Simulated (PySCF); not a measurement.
Spin states and ions at one geometry of Tl(CN)3

PySCF 2.14.0, RKS PBE0, Tl def2-SVP with ECP60, C def2-SVP, N def2-SVP; non-relativistic Hamiltonian with scalar-relativistic core potentials where named; density fitting; no spin-orbit coupling; singlets restricted, open shells unrestricted. The geometry is relaxed for charge 0, singlet, vacuum:

```xyz
7

Tl    0.5431    0.0000    0.0000
C    -0.5216    0.0000    1.8408
N    -1.1023    0.0000    2.8451
C    -0.5216    0.0000   -1.8408
N    -1.1023    0.0000   -2.8451
C     2.6692    0.0000    0.0000
N     3.8293    0.0000    0.0000
```

Energies count from the relaxed state; an electron taken off or put on is at rest in vacuum. Charges and spins are Mulliken's.

Task: Order these states by energy, lowest first.
A. charge 0, triplet, vacuum
B. charge 0, singlet, vacuum
C. charge -1, doublet, vacuum
D. charge +1, doublet, vacuum

Result: C (-2.14 eV), B (0.00 eV), A (5.20 eV), D (12.25 eV).

Task: How do charge and spin on the first atom follow?

Result: 
| state | spin squared | charge on Tl1 (e) | spin on Tl1 (e) | dipole about the centre of mass (D) |
| --- | --- | --- | --- | --- |
| charge 0, singlet, vacuum | 0.00 | 0.59 | 0.00 | 0.01 |
| charge 0, triplet, vacuum | 2.02 | 0.22 | 0.82 | 0.57 |
| charge +1, doublet, vacuum | 0.76 | 0.74 | 0.02 | 0.82 |
| charge -1, doublet, vacuum | 0.76 | -0.01 | 0.85 | 0.01 |

With an electron taken off (doublet) the charges change, summed by element, by Tl +0.15 e, C +0.38 e, N +0.47 e. The vertical ionisation energy is 12.25 eV, against −ε(HOMO) = 10.39 eV of the relaxed state. The level lies 1.9 eV too high, as is usual for semilocal functionals and global hybrids, which keep a self-interaction error.

With an electron put on (doublet) the charges change, summed by element, by Tl -0.60 e, C -0.01 e, N -0.39 e. The vertical electron affinity is 2.14 eV, against −ε(LUMO) = 3.84 eV of the relaxed state. The basis has no diffuse functions, which an added electron needs.

Open shells may have lower solutions than those found.

Run times: 5 timed runs behind this (inputs of 7 atoms) needed 3.4 to 65 s of wall time each (median 6.5 s), on 2 threads of Arm Neoverse V1. The hosts were shared with other jobs, which can slow a run.
